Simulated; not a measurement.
Match the barriers

Saddle point of C₂H₈BFO, closed shell (C₂H₆BF ([CH3][B]([CH3])[F]) + H₂O → C₂H₇BO ([CH3][B]([CH3])[OH]) + HF; bonds formed: B1–O6, F2–H5; bonds broken: B1–F2, H5–O6), PBE0-D4/def2-TZVP structure:

B1  (0.025, 0.032, -0.142)
F2  (-0.875, 0.888, -1.332)
C3  (1.116, 1.026, 0.392)
C4  (-1.003, -0.701, 0.798)
H5  (-0.271, 0.059, -1.802)
O6  (0.504, -0.791, -1.336)
H7  (1.696, 1.483, -0.413)
H8  (1.819, 0.494, 1.042)
H9  (0.670, 1.826, 0.988)
H10  (-1.515, 0.009, 1.452)
H11  (-0.482, -1.409, 1.452)
H12  (-1.774, -1.255, 0.252)
H13  (0.090, -1.660, -1.351)
(Å)

Basis: def2-TZVPP, with def2-QZVPP for the basis limit; cores frozen in the correlated methods. Extrapolation: Hartree–Fock as exp(−7.88 √X), correlation as X^−2.97. Four methods, as single points on the PBE0-D4 structures, gave these electronic barriers from the start structure: 0.483, 0.792, 0.898, 1.321 eV.

The methods were, in alphabetical order, CCSD(T), HF, r2SCAN-D4, SPW92. Which gave which? (A judgement: the text doesn't fix the answer.)

Computed: SPW92 0.483; r2SCAN-D4 0.792; CCSD(T) 0.898; HF 1.321 eV. For comparison, CCSD(T) at an estimated basis limit (MP2 extrapolated from triple and quadruple zeta, plus CCSD(T) − MP2 in triple zeta) gives 0.908 eV.

T1 diagnostic: at most 0.012.

The step is the kind of ligand exchange by which a precursor binds to a hydroxyl group, or is hydrolysed, in atomic layer deposition of oxides.

Labels in which every atom is bracketed show which atoms are joined, not bond orders.

For scale, one of the runs: CCSD(T)/def2-TZVPP, 267 basis functions, launched by `dft run in.yaml --threads 8 --pin off --events-out ev --progress --plain --max-ram 19148MiB`. Time: 61 s of wall clock on 8 CPU threads of a Oxide Virtual Turin-like; the host was shared. Peak host memory: 7.4 GiB.
